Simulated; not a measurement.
Consider the ligand exchange at the Si–C bond: `[SiH3]C1([SiH3])[SiH2]S1` + `O[SiH](O)S` → `O[SiH](O)S[SiH3]` + `[SiH3]C1[SiH2]S1`.

Program: an electronic-structure code. Geometries: PBE0-D4/def2-TZVP. ΔE: electronic, gas phase. CCSD(T)/CBS is the MP2 limit (def2-TZVPP, def2-QZVPP) plus CCSD(T) − MP2 in def2-TZVPP, frozen cores. Functionals use def2-TZVPP. Each species was taken in one conformer, which may not be the lowest.

`[SiH3]C1([SiH3])[SiH2]S1`:

Cartesian coordinates in Å:
```
Si -0.866 -0.416 1.537
C 0.192 -0.036 0.049
Si 0.107 1.657 -0.725
Si 0.696 -1.445 -1.025
S 1.994 -0.557 0.348
H -0.704 -1.845 1.908
H -0.462 0.439 2.684
H -2.295 -0.146 1.216
H -1.301 1.971 -1.092
H 0.955 1.687 -1.946
H 0.593 2.684 0.234
H 0.920 -1.198 -2.464
H 0.171 -2.793 -0.724
```

`O[SiH](O)S`:

```xyz
8

O    -1.409   -0.375    0.212
Si    0.033   -0.108   -0.526
O     0.972   -1.389   -0.161
S     0.813    1.792    0.063
H    -1.975    0.389    0.333
H    -0.040   -0.031   -1.998
H     0.849   -1.800    0.696
H     0.757    1.523    1.380
```

`O[SiH](O)S[SiH3]`:

Z-matrix (Å, degrees):
```
Si
O 1 1.636
S 1 2.139 2 106.4
O 1 1.628 2 108.6 3 122.9
H 1 1.478 2 113.7 3 -121.0
H 2 0.959 1 117.5 3 36.9
Si 3 2.140 1 98.0 2 -159.1
H 4 0.959 1 117.9 2 -59.6
H 7 1.484 3 110.9 1 -51.9
H 7 1.483 3 105.9 1 -171.4
H 7 1.484 3 110.9 1 69.6
```

`[SiH3]C1[SiH2]S1`:

Cartesian coordinates in Å:
```
Si 1.118 -1.029 -0.249
C 0.321 0.621 0.076
Si -1.492 0.771 0.368
S -0.573 1.321 -1.420
H 2.193 -0.911 -1.269
H 1.711 -1.559 1.011
H 0.080 -1.971 -0.740
H 0.943 1.372 0.561
H -1.984 1.839 1.263
H -2.318 -0.455 0.399
```

```json
{"species": "`[SiH3]C1([SiH3])[SiH2]S1`", "PBE0 energy (Eh)": "-1309.08147"}
{"species": "`O[SiH](O)S`", "PBE0 energy (Eh)": "-840.34525"}
{"species": "`O[SiH](O)S[SiH3]`", "PBE0 energy (Eh)": "-1130.94787"}
{"species": "`[SiH3]C1[SiH2]S1`", "PBE0 energy (Eh)": "-1018.49874"}
```

(1) Work out ΔE.

Largest T1 diagnostic among the species: 0.013.

Answers

(1) ΔE = (-1130.94787) + (-1018.49874) − (-1309.08147) − (-840.34525) = -0.01989 Eh = -0.54 eV. CCSD(T)/CBS gives -0.45 eV.

The D4 term adds +0.07 eV with B3LYP and +0.04 eV with PBE0; it sums over pairs of atoms, weighted by their polarisabilities, and B3LYP, whose exchange is more repulsive, gets the larger term. In def2-TZVPP, CCSD(T) changes the Hartree–Fock value by +0.13 eV (the triples alone add +0.02 eV) and MP2 changes it by +0.13 eV.

B3LYP here is the variant with VWN-RPA as its local correlation; programs differ in this.

Wall times of runs on species here (8 to 13 atoms): PBE0-D4/def2-TZVPP single point (4 runs), 3 to 6.5 s each; MP2/def2-QZVPP single point (4 runs), 19 to 54 s each; PBE0-D4/def2-TZVP relaxation (4 runs), 27 to 57 s each; PBE0-D4/def2-TZVP vibrational analysis (3 runs), 1.8 to 3.8 min each; CCSD(T)/def2-TZVPP single point (4 runs), 77 s to 11 min each. They ran on 2 to 4 threads of Arm Neoverse V1 or Arm Neoverse V2 (where recorded). Some hosts were shared, so the times are rough. The program was a development build.
